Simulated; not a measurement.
The numbers below are computed, except where a source is named.
Spin polarisation of the 6d4 shell in Sg. Start: [Rn] 5f14 6d(up 2, down 2) 7s2; electrons of 6d are moved from spin down to spin up, other shells keep equal spins. Level of theory: scalar-relativistic Kohn-Sham, PBE, spin-polarised, spherical densities, point nucleus (a radial shooting solver on a logarithmic mesh with Libxc functionals).

moment (Bohr magnetons)  E - E(0) (eV)  e(6d up) (eV)  e(6d down) (eV)  7s down minus up (eV)  5f down minus up (eV)
0                                0.000         -3.655           -3.655                  0.000                  0.000
1                               -0.128         -3.892           -3.378                  0.445                  0.093
2                               -0.513         -4.090           -3.062                  0.894                  0.186
3                               -1.156         -4.246           -2.703                  1.349                  0.279
4                               -2.054         -4.354           -2.301                  1.806                  0.371

At moment 4 the spin-polarisation energy is -2.054 eV and the 6d exchange splitting 2.053 eV, that is 0.513 eV per Bohr magneton; E = -I m^2/4 would give I = 0.514 eV.

Timing: 5 timed runs behind this needed 0.39 to 0.4 s of wall time each (median 0.4 s), on one thread (processor not recorded).
